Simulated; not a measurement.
`CCCCC(C)O` + `B1CCN1` → `CN1BCC1` + `CCCC(C)O`  (substitution at a C–C bond)

Program: an electronic-structure code. Geometries: PBE0-D4/def2-TZVP. ΔE: electronic, gas phase. CCSD(T)/CBS adds triple-zeta CCSD(T) − MP2 to the extrapolated MP2 energy (def2 sets, frozen cores). DFT in def2-TZVPP. Each species was taken in one conformer, which may not be the lowest.

`CCCCC(C)O`:

Cartesian coordinates in Å:
```
C -1.846 0.789 -2.379
C -0.881 0.025 -1.489
C -0.040 0.944 -0.616
C 0.998 0.225 0.232
C 0.420 -0.688 1.305
C 1.509 -1.381 2.102
O -0.471 0.012 2.159
H -2.443 0.116 -2.998
H -1.311 1.470 -3.047
H -2.536 1.391 -1.781
H -0.218 -0.592 -2.108
H -1.445 -0.670 -0.859
H -0.702 1.520 0.040
H 0.470 1.672 -1.257
H 1.643 0.964 0.727
H 1.658 -0.368 -0.412
H -0.207 -1.449 0.832
H 2.138 -1.998 1.455
H 1.071 -2.019 2.872
H 2.156 -0.645 2.591
H 0.035 0.681 2.631
```

`B1CCN1`:

Cartesian coordinates in Å:
```
B 0.346 -0.970 0.603
C -0.962 -0.318 -0.036
C 0.009 0.819 -0.444
N 1.121 0.111 0.184
H 0.657 -1.953 1.206
H -1.753 -0.009 0.650
H -1.420 -0.840 -0.878
H -0.205 1.791 0.012
H 0.129 0.956 -1.524
H 2.079 0.413 0.228
```

`CN1BCC1`:

Cartesian coordinates in Å:
```
C -0.984 -0.042 -1.554
N -0.331 0.109 -0.293
B -0.454 0.843 0.885
C 0.834 0.138 1.506
C 0.858 -0.611 0.152
H -1.336 -1.070 -1.700
H -1.845 0.626 -1.602
H -0.311 0.201 -2.384
H -1.270 1.665 1.186
H 0.683 -0.507 2.373
H 1.710 0.763 1.688
H 0.706 -1.695 0.216
H 1.738 -0.418 -0.473
```

`CCCC(C)O`:

Z-matrix (Å, degrees):
```
C
C 1 1.519
H 1 1.094 2 111.1
H 1 1.094 2 111.1 3 119.6
H 1 1.092 2 111.6 3 -120.2
C 2 1.520 1 112.6 3 -60.1
H 2 1.095 1 109.3 3 177.7
H 2 1.097 1 109.6 3 61.8
C 6 1.521 2 114.7 1 174.8
H 6 1.096 2 110.2 1 -62.5
H 6 1.099 2 108.6 1 53.6
C 9 1.511 6 113.4 2 64.5
O 9 1.420 6 110.8 2 -176.1
H 9 1.102 6 108.3 2 -56.1
H 12 1.091 9 110.0 6 176.3
H 12 1.093 9 110.2 6 57.0
H 12 1.091 9 111.3 6 -63.7
H 13 0.961 9 108.3 6 51.9
```

| level | ΔE (kJ/mol) |
| --- | --- |
| LDA (SPW92) | 11.4 |
| PBE-D4 | 10.4 |
| revPBE-D4 | 9.8 |
| BHLYP-D4 | 11.3 |
| ωB97M-V | 15.1 |
| r2SCANh | 12.6 |
| MP2/def2-TZVPP | 14.0 |
| SCS-MP2/def2-QZVPP | 12.8 |

What does CCSD(T)/CBS give? (An estimate is asked.)

The program gave: +14.6 kJ/mol. The listed levels differ from it by -3.2, -4.2, -4.8, -3.3, 0.5, -2.0, -0.6, -1.8 kJ/mol.

Largest T1 diagnostic among the species: 0.013.

From BLYP to BHLYP (50 % exact exchange), in def2-TZVPP and without D4, ΔE moves by +3.8 kJ/mol. In def2-TZVPP, CCSD(T) changes the Hartree–Fock value by +3.2 kJ/mol (the triples alone add −0.2 kJ/mol) and MP2 changes it by +3.3 kJ/mol.

CCSD(T)/CBS has its own doubt, a few kJ/mol and more with outer-core shells, so smaller differences from it don't rank the levels.

Wall-clock times of runs on species here (10 to 21 atoms): revPBE-D4/def2-TZVPP single point (4 runs), 1.5 to 3.8 s each on 2 to 4 threads, plus one NVIDIA H100 GPU for 2 of the runs; PBE-D4/def2-TZVPP single point (4 runs), 2.1 to 4.2 s each on 2 to 4 threads, plus one NVIDIA H100 GPU for 2 of the runs; B97M-V/def2-TZVPP single point (4 runs), 5.5 to 7.5 s each on 2 to 4 threads, plus one NVIDIA H100 GPU for 2 of the runs; wB97M-V/def2-TZVPP single point (4 runs), 4.8 to 8.5 s each on 2 to 4 threads, plus one NVIDIA H100 GPU for 2 of the runs; PBE0-D4/def2-TZVP relaxation (4 runs), 11 to 24 s each on 2 to 4 threads, plus one NVIDIA H100 GPU for 2 of the runs; PBE0-D4/def2-TZVP vibrational analysis (2 runs), 79 s to 2.2 min each on 2 to 4 threads. They ran on various AMD EPYC and Arm Neoverse processors. The hosts and some GPUs were shared, and the program was a development build.
